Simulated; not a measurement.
`CBNCF` and `C=CNCF` differ in one atom or group.

PBE0-D4/def2-TZVP geometries, multiplicity 1. Each molecule was computed in one conformer, which needn't be the lowest.

| property | `CBNCF` |
| --- | --- |
| HOMO energy (B3LYP/def2-TZVPP) / eV | -8.33 |
| size of the dipole moment (PBE/def2-TZVPP) / D | 1.76 |
| HOMO energy (ωB97M-V/def2-TZVPP) / eV | -10.93 |
| HOMO–LUMO gap (ωB97M-V/def2-TZVPP) / eV | 13.07 |
| HOMO–LUMO gap (PBE0/def2-TZVPP) / eV | 8.85 |
| HOMO–LUMO gap (PBE/def2-TZVPP) / eV | 6.48 |

(1) What does the change do to each property? (Estimate.)

Answers

(1) Computed: 
```
                                      property  `C=CNCF`  shift
           HOMO energy (B3LYP/def2-TZVPP) / eV     -6.19   2.14
size of the dipole moment (PBE/def2-TZVPP) / D      2.11   0.35
         HOMO energy (ωB97M-V/def2-TZVPP) / eV     -8.61   2.32
       HOMO–LUMO gap (ωB97M-V/def2-TZVPP) / eV     11.04  -2.03
          HOMO–LUMO gap (PBE0/def2-TZVPP) / eV      7.02  -1.83
           HOMO–LUMO gap (PBE/def2-TZVPP) / eV      4.87  -1.61
```

With PBE0 the HOMO rises by 2.17 eV and the LUMO rises by 0.34 eV, so the gap narrows by about 1.83 eV. PBE moves the HOMO by 1.94 eV and ωB97M-V by 2.32 eV. Dipoles are sizes alone; their direction can turn.

B3LYP here is the variant with VWN-RPA as its local correlation; programs differ in this.

Positive LUMOs are unbound, so they and the gaps depend on the basis.

Wall times of runs on species here (11 to 12 atoms): PBE0-D4/def2-TZVPP single point (2 runs), 1.9 to 2.2 s each; wB97M-V/def2-TZVPP single point (2 runs), 7.5 to 9 s each; PBE0-D4/def2-TZVP relaxation (2 runs), 19 to 20 s each. They ran on 4 threads of Arm Neoverse V1 or Arm Neoverse V2. The hosts were shared, so the times are rough. The program was a development build.
